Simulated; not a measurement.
CH$_{3}$BrClIn (`[CH3][In]([Cl])[Br]`). Charge 0, multiplicity 1. In: def2 effective core potential.

```xyz
7

C     0.740    0.836    0.244
In   -0.623   -0.730   -0.221
Cl   -0.491   -1.995   -2.168
Br   -2.515   -1.421    1.195
H     0.773    0.978    1.323
H     1.726    0.580   -0.140
H     0.391    1.752   -0.234
```

Q: What are the harmonic wavenumbers in cm⁻¹ at PBE0-D4/def2-TZVP (finite differences of forces, unscaled)? (Best estimate.)

A: Computed: 10i, 82, 94, 103, 251, 360, 524, 727, 755, 1195, 1445, 1446, 3075, 3173, 3189.

Wall times of runs on this molecule (7 atoms): PBE0-D4/def2-TZVP relaxation, 99 s; PBE0-D4/def2-TZVP vibrational analysis, 3.6 min. They ran on 4 threads (processor not recorded). The program was a development build.
